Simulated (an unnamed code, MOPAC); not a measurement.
(CH3GeO1.5)8 cube, neutral singlet in the gas phase. The geometry has Th symmetry (within 0.05 Å) and had no frequency check at the DFT level, so a distortion to lower symmetry isn't ruled out.

Z-matrix (Å, degrees):
```
O
Ge 1 1.7836
Ge 1 1.7836 2 136.26
O 2 1.7836 1 110.12 3 -22.74
Ge 4 1.7836 2 136.23 1 98.74
O 5 1.7836 4 110.12 2 22.82
Ge 6 1.7836 5 136.28 4 -98.78
O 7 1.7836 6 110.12 5 98.77
Ge 8 1.7836 7 136.24 6 -22.80
O 9 1.7836 8 110.12 7 -98.77
Ge 10 1.7836 9 136.24 8 22.74
O 11 1.7836 10 110.12 9 -22.75
Ge 12 1.7836 11 136.23 10 98.78
O 13 1.7836 12 110.12 11 22.79
Ge 14 1.7836 13 136.28 12 -98.78
O 15 1.7836 14 110.13 13 -22.84
O 15 1.7836 14 110.12 13 98.79
O 7 1.7836 6 110.13 5 -22.86
O 11 1.7836 10 110.12 9 98.88
O 2 1.7836 1 110.11 3 98.89
C 5 1.9381 6 108.80 7 142.04
H 21 1.1059 5 109.35 6 168.78
H 21 1.1059 22 109.60 5 -119.84
H 21 1.1059 22 109.60 23 -120.32
C 9 1.9381 10 108.81 11 141.93
H 25 1.1059 9 109.34 10 48.75
H 25 1.1059 26 109.60 9 119.83
H 25 1.1059 26 109.60 27 120.33
C 13 1.9381 14 108.80 15 142.03
H 29 1.1059 13 109.35 14 168.77
H 29 1.1059 30 109.60 13 119.83
H 29 1.1059 30 109.60 31 120.32
C 15 1.9381 14 108.80 13 -142.02
H 33 1.1059 15 109.35 14 -168.78
H 33 1.1059 34 109.60 15 119.84
H 33 1.1059 34 109.60 35 120.32
C 7 1.9382 6 108.81 5 -142.05
H 37 1.1059 7 109.35 6 -168.79
H 37 1.1059 38 109.60 7 119.85
H 37 1.1059 38 109.60 39 120.32
C 2 1.9382 1 108.81 3 -141.93
H 41 1.1059 2 109.35 1 -168.77
H 41 1.1059 42 109.60 2 119.83
H 41 1.1059 42 109.60 43 120.32
C 11 1.9382 10 108.81 9 -141.93
H 45 1.1059 11 109.34 10 -168.76
H 45 1.1059 46 109.60 11 119.83
H 45 1.1059 46 109.60 47 120.32
C 3 1.9382 1 108.81 2 141.93
H 49 1.1059 3 109.35 1 168.77
H 49 1.1059 50 109.60 3 119.84
H 49 1.1059 50 109.60 51 120.32
```
Charge 0, spin multiplicity 1.

All levels are single points at this geometry (PBE-D3(BJ)/def2-SVP); Pople sets use spherical d functions. Orbital energies aren't observables, and empty levels follow the basis.

PBE-D3(BJ)/def2-SVP in the unnamed code gives gap (eV) = 5.28.

Task: Estimate the gap (eV) from each of these levels: PBE0-D3(BJ)/def2-SVP in the unnamed code; AM1 in MOPAC; PM3 in MOPAC; PM6 in MOPAC; PM7 in MOPAC.

Result: 
| level | gap (eV) |
|---|---|
| PBE0-D3(BJ)/def2-SVP in the unnamed code | 7.88 |
| AM1 in MOPAC | 9.39 |
| PM3 in MOPAC | 9.80 |
| PM6 in MOPAC | 9.99 |
| PM7 in MOPAC | 8.64 |
